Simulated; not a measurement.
`FBOCF` + H₂ → `BOCF` + H–F at 500 K and 1 bar (hydrogenolysis of a B–F bond).

Calculated with an electronic-structure code (gas phase, PBE0-D4/def2-TZVP geometries, no zero-point term in ΔE). CBS: MP2 limit from def2 TZ/QZ plus the TZ coupled-cluster correction, frozen cores. This one scheme is used for every species. One conformer a species, not always the lowest.

```csv
species,CCSD(T)/CBS energy (Eh),H − E (kJ/mol),S (J/(mol·K))
`FBOCF`,-339.50375,170.7,357.0
H₂,-1.17544,41.0,145.5
`BOCF`,-240.23545,181.4,330.8
H–F,-100.39570,39.4,188.7
```

H − E and S are ideal-gas, rigid-rotor, harmonic terms from PBE0-D4/def2-TZVP, for one conformer and one mirror image of each species. For small species the MP2-based limit differs from directly extrapolated CCSD(T) by up to some mEh (0.8 for H₂); such offsets cancel only in part. 1 Eh = 2625.50 kJ/mol, R = 8.31446 J/(mol·K).

Question: By hand: ΔE, ΔH, ΔS and ΔG.

Answer: ΔE = (-240.23545) + (-100.39570) − (-339.50375) − (-1.17544) = 0.04804 Eh = 126.1 kJ/mol. Δ(H − E) = 181.4 + 39.4 − 170.7 − 41.0 = 9.1, so ΔH = 135.2 kJ/mol. ΔS = 330.8 + 188.7 − 357.0 − 145.5 = 17.0 J/(mol·K). ΔG = 135.2 − 500 × (17.0)/1000 = 126.7 kJ/mol.

Question: By hand: the equilibrium constant, and the temperature at which ΔG would vanish if ΔH and ΔS stayed fixed.

Answer: log₁₀ K = −ΔG/(RT ln 10) = -13.2. ΔG = 0 at ΔH/ΔS = 7953 K, far beyond where these terms or the molecules hold.

ΔH outweighs TΔS. A doubt of 5 kJ/mol in ΔE shifts log₁₀ K by 0.5 here. Other conformers and mirror images would add mixing entropy, several J/(mol·K) or more a flexible species. These are equilibria of isolated gas molecules and say nothing of rates. Largest T1 diagnostic: 0.013 (customary marks: 0.02 for closed shells, 0.045 for open ones).

Wall-clock times of runs on species here (2 to 8 atoms): PBE0-D4/def2-TZVP relaxation (4 runs), 0.15 to 43 s each; PBE0-D4/def2-TZVP vibrational analysis (4 runs), 0.15 s to 2.9 min each. They ran on 2 threads of Arm Neoverse N1 or Arm Neoverse V1 (where recorded). Some hosts were shared with other jobs. The program was a development build.
